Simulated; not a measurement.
C₂H₉BSSi at its PBE0-D4/def2-TZVP geometry, where that method's forces vanish. The species carries charge 0 and has multiplicity 1. The bonds changed during the relaxation, so this is another structure than the one it started from.

| atom | x (Å) | y (Å) | z (Å) |
| --- | --- | --- | --- |
| B1 | 0.202 | 1.811 | 0.460 |
| Si2 | 0.055 | 0.818 | -1.299 |
| C3 | 0.483 | -0.783 | -0.290 |
| C4 | -0.746 | -1.488 | 0.251 |
| S5 | 1.318 | 0.234 | 0.983 |
| H6 | -0.823 | 1.738 | 1.090 |
| H7 | 0.840 | 2.815 | 0.610 |
| H8 | -1.243 | 0.637 | -2.013 |
| H9 | 1.103 | 1.012 | -2.344 |
| H10 | 1.203 | -1.493 | -0.699 |
| H11 | -1.245 | -2.018 | -0.564 |
| H12 | -1.461 | -0.776 | 0.670 |
| H13 | -0.495 | -2.222 | 1.024 |
| H14 | 0.809 | -0.286 | 2.121 |

Task: For each bond, give half the difference of the two atoms' forces along it (eV/Å; positive pushes the atoms apart) under PBE-D4, r2SCAN-D4, B3LYP-D4, ωB97M-V in def2-TZVPP. (Best estimate.)

Result: the program gave:
```
  bond  length (Å)  PBE-D4  r2SCAN-D4  B3LYP-D4  ωB97M-V
B1–Si2       2.026   -0.04       0.04      0.18     0.10
 B1–S5       2.001   -0.05       0.08      0.32     0.24
 B1–H6       1.205    0.05      -0.04     -0.14    -0.12
 B1–H7       1.199    0.06      -0.05     -0.14    -0.11
Si2–C3       1.940    0.07       0.02      0.10     0.02
Si2–H8       1.492    0.09      -0.02     -0.13    -0.14
Si2–H9       1.493    0.07      -0.03     -0.12    -0.11
 C3–C4       1.517   -0.04       0.08      0.16     0.22
 C3–S5       1.832    0.19       0.20      0.29     0.09
C3–H10       1.090    0.10      -0.06     -0.16    -0.13
C4–H11       1.093    0.10      -0.03     -0.08    -0.09
C4–H12       1.093    0.11      -0.03     -0.07    -0.07
C4–H13       1.095    0.11      -0.03     -0.07    -0.08
S5–H14       1.351    0.30       0.03     -0.12    -0.19
```

B3LYP here is the variant with VWN-RPA as its local correlation; programs differ in this.

Wall times of runs on this molecule (14 atoms): PBE-D4/def2-TZVPP single point, 3.8 s; PBE0-D4/def2-TZVPP single point, 4.5 s; r2SCAN-D4/def2-TZVPP single point, 7 s; B3LYP-D4/def2-TZVPP single point, 8 s; wB97M-V/def2-TZVPP single point, 16 s; PBE0-D4/def2-TZVP relaxation, 37 s. They ran on 4 threads of Arm Neoverse V2. The hosts were shared, and the program was a development build.
